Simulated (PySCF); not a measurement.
Job file and geometry (Å, from GFN2-xTB) of an NMR shielding run on SMILES S[SiH2]O[SiH2]C1CC1, C₃H₁₀OSSi₂, GIAO PBE0/pcSseg-1 NMR shielding, non-relativistic, gas phase (PySCF 2.14.0, density-fitted response routines); density fitting, a coarse starting grid and PySCF grid level 2 are the driver's defaults:

```
{"job": {"kind": "nmr", "xc": "PBE0", "basis": "pcSseg-1"}, "charge": 0, "multiplicity": 1}
S      3.233825     0.498574    -1.271421
Si     2.730085     0.026135     0.761022
O      1.292342     0.671486     1.058080
Si    -0.215645     1.168853     0.670822
C     -1.145531    -0.255303    -0.128169
C     -2.051615    -1.139169     0.688986
C     -2.638622    -0.180299    -0.289692
H      4.407074    -0.116183    -1.282063
H      3.667414     0.685842     1.654592
H      2.645068    -1.422063     0.884796
H     -0.080210     2.298875    -0.247268
H     -0.755999     1.535432     1.977555
H     -0.624533    -0.761003    -0.935289
H     -2.080890    -2.194034     0.457849
H     -2.164026    -0.925459     1.741571
H     -3.147136     0.691632     0.093599
H     -3.078599    -0.571285    -1.195416
```

**Question.** Write the output of this run.

**Answer.** 
```
coarse grid: 15416 points
cycle   1  E = -1171.9632368810  dE =  8.381e-01  |g| = 8.050e-01  |ddm| = 3.747e+00
cycle   2  E = -1171.7832460344  dE =  1.800e-01  |g| = 1.265e+00  |ddm| = 1.702e+00
cycle   3  E = -1172.0852625660  dE = -3.020e-01  |g| = 1.216e-01  |ddm| = 1.180e+00
cycle   4  E = -1172.0880600316  dE = -2.797e-03  |g| = 4.980e-02  |ddm| = 1.607e-01
cycle   5  E = -1172.0886486913  dE = -5.887e-04  |g| = 8.009e-03  |ddm| = 5.077e-02
cycle   6  E = -1172.0886618262  dE = -1.313e-05  |g| = 2.922e-03  |ddm| = 1.103e-02
cycle   7  E = -1172.0886637910  dE = -1.965e-06  |g| = 4.990e-04  |ddm| = 3.396e-03
final grid: 134152 points
cycle   8  E = -1172.1409447206  dE = -2.458e-05  |g| = 9.461e-03  |ddm| = 2.520e-02
cycle   9  E = -1172.1409269230  dE =  1.780e-05  |g| = 1.342e-02  |ddm| = 1.750e-02
cycle  10  E = -1172.1409630989  dE = -3.618e-05  |g| = 1.269e-03  |ddm| = 1.041e-02
cycle  11  E = -1172.1409634129  dE = -3.140e-07  |g| = 2.133e-04  |ddm| = 1.248e-03
cycle  12  E = -1172.1409634223  dE = -9.376e-09  |g| = 5.747e-05  |ddm| = 2.390e-04
cycle  13  E = -1172.1409634230  dE = -6.921e-10  |g| = 1.289e-05  |ddm| = 6.556e-05
converged SCF energy = -1172.1409634230

GIAO shielding tensors (ppm)
atom      isotropic    diamagn.    paramagn.     s11        s22        s33       span
  0 S      738.441    1058.642    -320.202    628.363    663.118    923.841    295.477
  1 Si     370.972     879.658    -508.686    347.425    358.194    407.297     59.872
  2 O      302.579     399.797     -97.218    238.669    333.573    335.494     96.826
  3 Si     362.042     880.475    -518.433    323.917    360.034    402.176     78.258
  4 C      188.095     251.949     -63.854    157.483    180.858    225.945     68.463
  5 C      181.368     252.300     -70.932    152.615    175.794    215.695     63.080
  6 C      187.362     255.111     -67.749    162.165    181.284    218.636     56.471
  7 H       31.930      28.890       3.040     24.325     26.879     44.586     20.261
  8 H       25.965      27.702      -1.737     21.658     24.579     31.658     10.000
  9 H       25.854      30.508      -4.654     22.023     24.766     30.773      8.750
 10 H       26.355      30.202      -3.847     22.075     25.976     31.013      8.938
 11 H       27.207      30.143      -2.936     23.018     26.500     32.103      9.085
 12 H       31.626      34.268      -2.642     24.286     29.166     41.425     17.138
 13 H       30.916      31.027      -0.111     25.266     26.471     41.012     15.746
 14 H       31.325      31.447      -0.121     25.752     27.828     40.397     14.645
 15 H       31.675      31.311       0.364     25.543     28.376     41.105     15.562
 16 H       31.105      30.928       0.178     25.137     26.644     41.536     16.399
```

**Question.** Turn these shieldings into chemical shifts. Scale: CS2 for ³³S (σ = 503.73 ppm); ²⁹Si (σ = 349.16 ppm), ¹³C (σ = 186.93 ppm), ¹H (σ = 31.72 ppm) against TMS; ¹⁷O (σ = 336.08 ppm) against H2O (reference shieldings calculated alike).

**Answer.** Averaging equivalent atoms: S 0: -235; Si 3: -12.9; Si 1: -21.8; O 2: 33.5; C 5/6: 2.6; C 4: -1.2; H 8/9: 5.81; H 10/11: 4.94; H 13/16: 0.71; H 14/15: 0.22; H 12: 0.09; H 7: -0.21 ppm. Experimental scales use liquid or dissolved standards, which lie at an offset from isolated H2O (liquid H2O: subtract about 36 ppm).

Size and cost of the density-fitted run: 190 basis functions, 48 s wall time on 1 thread of an Arm Neoverse N1, shared host.
